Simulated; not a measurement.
Reactions of CH8SSi2, SMILES `C[SiH2][SiH2]S`.

Gas-phase electronic energies from the program, PBE0-D4/def2-TZVP geometries. CCSD(T)/CBS adds triple-zeta CCSD(T) − MP2 to the extrapolated MP2 energy (def2 sets, frozen cores). This one scheme is used for every species. Functionals use def2-TZVPP. Each species was taken in one conformer, which may not be the lowest.

```tsv
reaction	PBE-D4 (kJ/mol)	ωB97M-V (kJ/mol)	CCSD(T)/CBS(def2) (kJ/mol)
`C[SiH2][SiH2]S` + `OCO` → `OCO[SiH2]S` + `C[SiH3]`	-74	-102	-97
`C[SiH2][SiH2]S` → `C[SiH3]` + `[SiH]S`	168	154	164
`C[SiH2][SiH2]S` + `O[SiH2][SiH3]` → `[SiH3][SiH2]O[SiH2]S` + `C[SiH3]`	-94	-122	-119
`C[SiH2][SiH2]S` + `BS` → `BS[SiH2][SiH2]C` + H₂S	6	6	4
`C[SiH2][SiH2]S` + H₂ → `C[SiH3]` + `[SiH3]S`	-1	-22	-16
`C[SiH2][SiH2]S` + CH₃SH → `CS[SiH2]S` + `C[SiH3]`	-57	-69	-66
`C[SiH2][SiH2]S` + `O[SiH2]O` → `O[SiH2]O[SiH2]S` + `C[SiH3]`	-94	-122	-118
`C[SiH2][SiH2]S` + `C=CS` → `C=CS[SiH2]C` + `[SiH3]S`	-44	-60	-58
`C[SiH2][SiH2]S` + `BN[SiH3]` → `BN([SiH3])[SiH2]C` + `[SiH3]S`	-24	-48	-46
`C[SiH2][SiH2]S` + `CCl` → `S[SiH2][SiH2]CCl` + CH₄	4	6	5
```

Largest T1 diagnostic: 0.016, for `[SiH]S`.

Wall times of runs on species here: PBE0-D4/def2-TZVP vibrational analysis (18 runs), 0.15 s to 5.7 min each. They ran on 2 to 4 threads of various AMD EPYC, Arm Neoverse and Intel Xeon processors (where recorded), plus one NVIDIA H100 GPU for one of the runs. Some shared hosts and GPUs; development build.
